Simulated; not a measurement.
A structure relaxed at PBE0-D4/def2-TZVP, charge 0, multiplicity 1:

```xyz
13

C    -1.818   -0.148    0.150
C    -0.401    0.376   -0.029
C     0.641   -0.724    0.063
Sb    2.699   -0.088   -0.177
H    -1.940   -0.626    1.126
H    -2.554    0.658    0.080
H    -2.063   -0.890   -0.615
H    -0.314    0.881   -0.997
H    -0.192    1.141    0.726
H     0.472   -1.491   -0.699
H     0.594   -1.230    1.032
H     2.524    1.250    0.876
H     2.353    0.893   -1.537
```

(1) Give its formula and SMILES.

(2) Point group (tolerance 0.08 Å, 0.16 Å for H)?

(3) Summarise the bond lengths by kind.

Results:

(1) C3H9Sb, `CC[CH2][SbH2]`.

(2) Cs.

(3) 2 × C–C 1.518 to 1.522 Å; 7 × C–H 1.093 to 1.095 Å; 1 × C–Sb 2.167 Å; 2 × H–Sb 1.712 Å.

Results of the Gaussian-basis code of the program.

Wall time of a run on this molecule (13 atoms): PBE0-D4/def2-TZVP relaxation, 28 s. It ran on 4 threads of Intel Xeon Platinum 8259CL. The host was shared, so the time is rough. The program was a development build.
